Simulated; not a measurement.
The numbers below are computed, except where a source is named.
Species: Np. Configuration: [Rn] 5f4 6d1 7s2 (the NIST ground configuration). Level of theory: Dirac Kohn-Sham, PBE, spin-unpolarised, spherical densities, finite nucleus; open shells are shared between the two j in proportion to 2j + 1; Fermi nuclear charge, rms radius 5.7436 fm (a radial shooting solver on a logarithmic mesh with Libxc functionals).

Spin-orbit splittings of the eigenvalues, e(l+1/2) - e(l-1/2), with zeta = 2 splitting/(2l+1) and mean radii in bohr:

| shell | occ. | splitting (eV) | zeta (eV) | <r> j=l-1/2 | <r> j=l+1/2 |
|---|---|---|---|---|---|
| 2p | 6 | 4039 | 2692 | 0.04494 | 0.05531 |
| 3p | 6 | 933.1 | 622.1 | 0.1359 | 0.1546 |
| 3d | 10 | 188.3 | 75.30 | 0.1332 | 0.1387 |
| 4p | 6 | 244.6 | 163.1 | 0.3126 | 0.3493 |
| 4d | 10 | 44.86 | 17.94 | 0.3456 | 0.3566 |
| 4f | 14 | 11.80 | 3.371 | 0.3448 | 0.3502 |
| 5p | 6 | 58.64 | 39.10 | 0.6791 | 0.7580 |
| 5d | 10 | 8.734 | 3.494 | 0.8464 | 0.8743 |
| 5f | 4 | 0.9640 | 0.2754 | 1.392 | 1.442 |
| 6p | 6 | 9.575 | 6.383 | 1.610 | 1.854 |
| 6d | 1 | 0.5159 | 0.2064 | 3.116 | 3.357 |

The run behind this took 3 s of wall time on one thread (processor not recorded).
